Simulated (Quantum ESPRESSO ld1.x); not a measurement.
Values are calculated unless marked as measured or tabulated.
The nobelium ion No+, configuration [Xe] 4f14 5d10 5f14 6s1 6p6 7s1 6d1 (not the ground configuration).

Code: ld1.x of Quantum ESPRESSO 7.5. Model: Dirac Kohn-Sham, Engel-Vosko exchange with Perdew-Wang LDA correlation, spin-unpolarised, spherical densities, point nucleus; open shells are shared between the two j in proportion to 2j + 1.

Energy parts (eV):
| part | energy |
|---|---|
| total | -1001771 |
| kinetic | 1320933 |
| electron-nucleus | -2673430 |
| Hartree | 366750 |
| exchange-correlation | -16023 |

Orbitals (lengths in bohr, moments of r in powers of bohr; r(max) is where P^2 peaks; r(90%) holds 90 % of the orbital's charge):
orbital  occ.  eigenvalue (eV)  r(90%)   <1/r>  r(max)
1s1/2       2      -150021.091  0.0217   151.5  0.0066
2s1/2       2       -29191.686  0.0762   39.24   0.041
2p1/2       2       -28203.870  0.0654   38.98   0.029
2p3/2       4       -21707.670  0.0810   25.71   0.039
3s1/2       2        -7605.669   0.185   14.02   0.116
3p1/2       2        -7163.780   0.178   13.87   0.107
3p3/2       4        -5626.391   0.207   10.34   0.128
3d3/2       4        -4970.701   0.184   10.24   0.098
3d5/2       6        -4680.832   0.191   9.621   0.102
4s1/2       2        -2054.465   0.386   5.999   0.259
4p1/2       2        -1850.836   0.387   5.868   0.254
4p3/2       4        -1429.776   0.441   4.664   0.291
4d3/2       4        -1120.160   0.442   4.492   0.278
4d5/2       6        -1046.480   0.457   4.272   0.289
4f5/2       6         -638.531   0.448   4.039   0.240
4f7/2       8         -617.819   0.455   3.956   0.244
5s1/2       2         -482.596   0.769   2.724   0.523
5p1/2       2         -398.225   0.798   2.603   0.535
5p3/2       4         -287.954   0.915   2.140   0.608
5d3/2       4         -167.425    1.02   1.921   0.643
5d5/2       6         -151.277    1.06   1.832   0.664
6s1/2       1          -74.799    1.71   1.131    1.10
6p1/2       2          -49.447    1.92   1.004    1.18
6p3/2       4          -32.256    2.34  0.8016    1.40
5f5/2       6          -18.471    1.61   1.322   0.773
5f7/2       8          -16.071    1.67   1.279   0.792
7s1/2       1          -10.801    4.92  0.3756    2.87
6d3/2     0.4           -7.959    4.32  0.4825    1.97
6d5/2     0.6           -7.175    4.74  0.4418    2.12
7p1/2       0           -6.978    6.37  0.2879    3.59
7p3/2       0           -5.823    7.32  0.2400    4.46
7d3/2       0           -2.640    10.7  0.1774    6.92
7d5/2       0           -2.491    11.1  0.1769    7.15
6f5/2       0           -1.483    13.1  0.1300    7.32
6f7/2       0           -1.480    13.2  0.1299    7.32

The highest occupied level is 6d5/2 at -7.175 eV. The density falls to 0.001 e/bohr^3 at r = 4.52 bohr.

Time and hardware: the run behind this took 1.4 s of wall time on one thread (processor not recorded).
